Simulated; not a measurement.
No56+, configuration [Kr] 4d10.

Calculated with a radial shooting solver on a logarithmic mesh with Libxc functionals: Dirac Kohn-Sham, PBE, spin-unpolarised, spherical densities, point nucleus.

Energy parts (hartree):
part                       energy
total                 -34509.9125
kinetic                46187.9296
electron-nucleus      -87198.2825
Hartree                 6960.0065
exchange-correlation    -459.5661

Orbitals (lengths in bohr, moments of r in powers of bohr; <r^-3> diverges for s and p1/2; r(max) is where P^2 peaks; r(90%) holds 90 % of the orbital's charge):
| orbital | occ. | eigenvalue (hartree) | r(90%) | r(max) | <r> | <r^-3> | small-component weight |
|---|---|---|---|---|---|---|---|
| 1s1/2 | 2 | -5620.796 | 0.0217 | 0.006594 | 0.01157 | - | 1.64e-01 |
| 2s1/2 | 2 | -1180.509 | 0.0762 | 0.04101 | 0.04770 | - | 3.95e-02 |
| 2p1/2 | 2 | -1144.636 | 0.0654 | 0.02829 | 0.03802 | - | 3.96e-02 |
| 2p3/2 | 4 | -905.7513 | 0.0810 | 0.03864 | 0.04974 | 51760 | 3.18e-02 |
| 3s1/2 | 2 | -385.7387 | 0.184 | 0.1164 | 0.1242 | - | 1.39e-02 |
| 3p1/2 | 2 | -369.9063 | 0.176 | 0.1071 | 0.1160 | - | 1.38e-02 |
| 3p3/2 | 4 | -312.3794 | 0.204 | 0.1270 | 0.1362 | 13770 | 1.16e-02 |
| 3d3/2 | 4 | -289.2026 | 0.181 | 0.09685 | 0.1167 | 2463 | 1.14e-02 |
| 3d5/2 | 6 | -278.3201 | 0.188 | 0.1019 | 0.1224 | 1776 | 1.09e-02 |
| 4s1/2 | 2 | -171.4918 | 0.363 | 0.2503 | 0.2547 | - | 5.95e-03 |
| 4p1/2 | 2 | -164.3333 | 0.360 | 0.2448 | 0.2500 | - | 5.86e-03 |
| 4p3/2 | 4 | -145.8550 | 0.402 | 0.2775 | 0.2813 | 4615 | 5.09e-03 |
| 4d3/2 | 4 | -135.3368 | 0.393 | 0.2611 | 0.2689 | 827.5 | 4.90e-03 |
| 4d5/2 | 6 | -131.8394 | 0.404 | 0.2695 | 0.2771 | 583.7 | 4.73e-03 |

The highest occupied level is 4d5/2 at -3587.5 eV. Summed over all electrons, <r^2> = 1.852 bohr^2, which gives a Langevin (diamagnetic) susceptibility term of -1.47 x 10^-6 cm^3/mol.

The run behind this took 0.12 s (wall time) on one thread (processor not recorded).
